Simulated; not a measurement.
Relaxation path of HfHCl3 (start shape: seesaw, trans Cl/H). Calculation: PBE0/def2-TZVP with def2 ECPs, restricted.

```xyz
5

Hf    -0.2777    -0.4811     0.1424
H     -0.2777    -0.4811     2.2079
Cl    -0.2777    -0.4811    -2.6350
Cl     2.4997    -0.4811     0.1424
Cl    -1.6664     1.9242     0.1424
```
Charge 0, spin multiplicity 1.

Energy above the end point at the optimiser's evaluations (trial steps that it rejected included):

```
evaluation | kcal/mol
        1 | ############################## 114.98
        2 | ################ 62.13
        3 | ######## 29.06
        4 | ##### 18.79
        5 | ### 10.30
        6 | # 3.69
        7 |  0.43
        8 |  0.00
        9 |  0.00
       10 |  0.00
```

Distances along the way (Å):

```csv
evaluation,Hf1–Cl3,Hf1–Cl4,Hf1–Cl5
1,2.78,2.78,2.78
2,2.63,2.55,2.55
4,2.38,2.30,2.30
6,2.34,2.31,2.31
8,2.32,2.32,2.32
10,2.32,2.32,2.32
```

Outcome: the intended bonds are there, in a shape that is tetrahedral; minimum (C3v). Spin–orbit coupling is left out, which matters for heavy atoms.
